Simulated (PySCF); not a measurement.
AsH3. Atoms are numbered in the order given.

```xyz
4

As     0.0000     0.0000     0.0723
H     -1.0974    -0.6336    -0.7954
H      0.0000     1.2671    -0.7954
H      1.0974    -0.6336    -0.7954
```
Charge 0, spin multiplicity 1.

The structure is a stationary point at PBE-D3(BJ)/def2-TZVPD.

Computed with PBE0/def2-TZVPD run with PySCF.

Mulliken values depend strongly on the basis, most of all with diffuse functions as here. ESP charges are fitted to the potential on shells at 1.4 to 2.0 van der Waals radii. Atomic charges (e):

```tsv
atom	Mulliken	IAO	ESP fit	meta-Löwdin
As1	-0.53	___	-0.08	-0.01
H2	0.18	___	0.03	0.00
H3	0.18	___	0.02	0.00
H4	0.18	___	0.03	0.00
```

Fill in the missing entries. (An estimate is asked for; the answer gives what the named calculation found.)


- As1, IAO: 0.06
- H2, IAO: -0.02
- H3, IAO: -0.02
- H4, IAO: -0.02
